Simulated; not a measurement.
Z-matrix (Å, degrees):
```
C
O 1 1.498
Si 1 1.827 2 58.6
Al 1 1.935 2 119.0 3 -107.9
H 1 1.093 2 111.0 3 104.2
H 3 1.479 1 122.2 2 -100.1
H 3 1.478 1 121.3 2 101.2
H 4 1.585 1 119.2 2 15.7
H 4 1.588 1 118.2 2 -169.3
```

Total charge 0; spin multiplicity 1.

List the ωB97M-V/def2-TZVPP orbital energies in eV (the Gaussian-basis code of the program). (Best estimate.)

Computed: Occupied: -1807.69, -1531.89, -526.14, -282.21, -148.73, -116.53, -102.88, -102.84, -102.81, -76.21, -75.99, -75.99, -30.97, -20.41, -17.56, -15.34, -14.56, -13.43, -12.94, -11.87, -10.72, -10.23, -9.47. Lowest empty: 0.19, 0.97, 2.09, 2.51, 2.92, 3.06, 3.48, 4.11.

Wall-clock times of runs on this molecule (9 atoms): B97M-V/def2-TZVPP single point, 13 s; wB97M-V/def2-TZVPP single point, 15 s. They ran on 2 threads of Arm Neoverse V1. The hosts were shared, and the program was a development build.
